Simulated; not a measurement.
Results of a calculation; reference values are marked as such.
Species: the polonium ion Po65+. Configuration: [Ar] 4s1 (not the ground configuration). Level of theory: Dirac Kohn-Sham, PBE, spin-unpolarised, spherical densities, finite nucleus; Fermi nuclear charge, rms radius 5.5628 fm (a radial shooting solver on a logarithmic mesh with Libxc functionals).

Normalised radial functions P(r) = r R(r) (large component), r in bohr:

```
   r/bohr * 2p1/2, o 3d3/2 (the largest magnitude, 4.04, reaches the edge; | marks zero, & curves that meet)
 0.001703 o  *
 0.002165 o   *
 0.002731 o    *
 0.003444 o     *
 0.004343 o       *
 0.005477 o         *
 0.006963 o             *
 0.008781 o                 *
  0.01107 |o                     *
  0.01397 |o                           *
  0.01761 | o                                 *
  0.02239 |   o                                       *
  0.02824 |     o                                           *
  0.03561 |         o                                            *
  0.04491 |              o                                       *
  0.05709 |                     o                           *
    0.072 |                            o          *
   0.0908 |                           *      o
   0.1145 |               *                     o
   0.1444 |      *                            o
   0.1836 | *                        o
   0.2315 *                o
    0.292 *       o
   0.3682 *  o
   0.4643 *o
   0.5903 &
   0.7444 &
   0.9388 &
```

2p1/2: eigenvalue -21294 eV, 0 radial nodes, <r> = 0.0525 bohr, 90 % of the charge inside 0.0878 bohr. 3d3/2 (empty): eigenvalue -7345.2 eV, 0 radial nodes, <r> = 0.138 bohr, 90 % of the charge inside 0.211 bohr.

The calculation behind this took 0.09 s on one thread (processor not recorded).
